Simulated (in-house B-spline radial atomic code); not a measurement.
Inner levels of oganesson as electrons are removed. A shift is the extra binding of the orbital against the neutral atom ([Rn] 5f14 6d10 7s2 7p6). The density at the nucleus is averaged over the nuclear charge. Computed with an all-electron radial atomic-structure program (B-spline basis): Dirac-Hartree-Fock, jj configuration that fills j = l - 1/2 first, finite nuclei.

For ions that NIST doesn't list, the configuration is carried over from the isoelectronic series.

A number in brackets counts the electrons of a j subshell.

```tsv
ion	configuration	shift of 3p3/2 (eV)	shift of 4d5/2 (eV)	shift of 2p1/2 (eV)	radius of 3p3/2 (bohr)	radius of 4d5/2 (bohr)	radius of 2p1/2 (bohr)	Σ<r²> (bohr²)	change of density at nucleus (bohr⁻³)
Og59+	[Kr] 4d10 4f5/2(6) 4f7/2(7)	2637.83	2463.82	2757.59	0.11398	0.24138	0.027416	2.0529	-249460
Og60+	[Kr] 4d10 4f5/2(6) 4f7/2(6)	?	?	?	?	?	?	?	?
Og61+	[Kr] 4d10 4f5/2(6) 4f7/2(5)	2871.15	2650.27	2995.19	0.11385	0.23921	0.027417	1.9057	-239364
Og62+	[Kr] 4d10 4f5/2(6) 4f7/2(4)	2989.65	2744.74	3116.11	0.11378	0.23813	0.027418	1.8347	-234130
Og63+	[Kr] 4d10 4f5/2(6) 4f7/2(3)	3109.38	2840.02	3238.45	0.11371	0.23706	0.027419	1.7653	-228771
Og64+	[Kr] 4d10 4f5/2(6) 4f7/2(2)	3230.33	2936.13	3362.2	0.11363	0.23599	0.02742	1.6976	-223286
Og65+	[Kr] 4d10 4f5/2(6) 4f7/2(1)	3352.49	3033.05	3487.37	0.11356	0.23493	0.02742	1.6314	-217677
Og66+	[Kr] 4d10 4f5/2(6)	3475.86	3130.8	3613.94	0.11348	0.23388	0.027421	1.5668	-211944
Og67+	[Kr] 4d10 4f5/2(5)	?	?	?	?	?	?	?	?
Og68+	[Kr] 4d10 4f5/2(4)	3733.57	3336.82	3877.3	0.11332	0.23158	0.027423	1.4451	-199194
Og69+	[Kr] 4d10 4f5/2(3)	?	?	?	?	?	?	?	?
Og70+	[Kr] 4d10 4f5/2(2)	3996.28	3546.16	4146.53	0.11315	0.22932	0.027424	1.3289	-185913
```

Fill in the row of Og60+.

shift of 3p3/2 (eV): 2753.87; shift of 4d5/2 (eV): 2556.63; shift of 2p1/2 (eV): 2875.68; radius of 3p3/2 (bohr): 0.11392; radius of 4d5/2 (bohr): 0.24029; radius of 2p1/2 (bohr): 0.027416; Σ<r²> (bohr²): 1.9784; change of density at nucleus (bohr⁻³): -244475.

Fill in the row of Og67+.

shift of 3p3/2 (eV): 3604.09; shift of 4d5/2 (eV): 3233.39; shift of 2p1/2 (eV): 3744.89; radius of 3p3/2 (bohr): 0.1134; radius of 4d5/2 (bohr): 0.23273; radius of 2p1/2 (bohr): 0.027422; Σ<r²> (bohr²): 1.5053; change of density at nucleus (bohr⁻³): -205635.

Fill in the row of Og69+.

shift of 3p3/2 (eV): 3864.3; shift of 4d5/2 (eV): 3441.08; shift of 2p1/2 (eV): 4011.18; radius of 3p3/2 (bohr): 0.11324; radius of 4d5/2 (bohr): 0.23045; radius of 2p1/2 (bohr): 0.027423; Σ<r²> (bohr²): 1.3864; change of density at nucleus (bohr⁻³): -192621.

Cost: 13 timed runs behind this needed 0.51 to 3.4 s of wall time each (median 0.68 s), on one thread (processor not recorded).
